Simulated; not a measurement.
Values are calculated unless marked as measured or tabulated.
Te+, 51 electrons, occupied as [Kr] 4d10 5s2 5p3. Code: a radial shooting solver on a logarithmic mesh with Libxc functionals. Model: non-relativistic Kohn-Sham, r2SCAN, spin-polarised, spherical densities, point nucleus; open shells are filled with parallel spins first (spin-orbit coupling, left out, can overturn this in heavy ions); meta-GGA in the generalised Kohn-Sham scheme; relativity is left out, which matters for an element this heavy.

Local quantities along the radius. ELF = 1/(1 + alpha^2) is the electron localisation function; alpha = (tau - tau_W)/tau_unif compares the Pauli kinetic energy density with that of the uniform gas (summed over spins).

```
   r/bohr * ELF (the largest magnitude, 1, reaches the edge; | marks zero)
 0.001484 |                                                      *
 0.001713 |                                                      *
 0.001979 |                                                      *
 0.002267 |                                                      *
 0.002618 |                                                      *
 0.003024 |                                                      *
 0.003492 |                                                      *
 0.004033 |                                                      *
 0.004658 |                                                      *
 0.005379 |                                                      *
 0.006212 |                                                      *
 0.007175 |                                                      *
 0.008286 |                                                      *
 0.009493 |                                                      *
  0.01096 |                                                      *
  0.01266 |                                                     *
  0.01462 |                                                     *
  0.01689 |                                                    *
   0.0195 |                                                   *
  0.02252 |                                               *
  0.02601 |                                         *
  0.03004 |                                *
  0.03469 |                       *
  0.04007 |                 *
   0.0459 |                *
  0.05301 |                    *
  0.06122 |                           *
  0.07071 |                                  *
  0.08166 |                                       *
  0.09431 |                                        *
   0.1089 |                                    *
   0.1258 |                             *
   0.1453 |                    *
   0.1678 |                 *
   0.1922 |                     *
    0.222 |                               *
   0.2563 |                                      *
   0.2961 |                                         *
   0.3419 |                                      *
   0.3949 |                          *
    0.456 |            *
   0.5267 |          *
   0.6082 |                       *
   0.7024 |                                      *
   0.8112 |                                          *
   0.9294 |                                        *
    1.073 |                                 *
     1.24 |                      *
    1.432 |              *
    1.653 |              *
    1.909 |                         *
    2.205 |                                      *
    2.547 |                                            *
    2.941 |                                            *
    3.397 |                                       *
    3.891 |                              *
    4.494 |               *
     5.19 |    *
    5.994 |*
    6.923 *
    7.995 *
```

On this mesh the ELF has minima near r = 0.046, 0.17, 0.53, 1.4 bohr, which separate the shells, and maxima near 0.094 (0.74), 0.30 (0.76), 0.81 (0.78), 2.9 (0.81).

Run time: the calculation behind this needed 0.23 s of wall time on one thread of Arm Neoverse N1. The host was shared, so the time is rough.
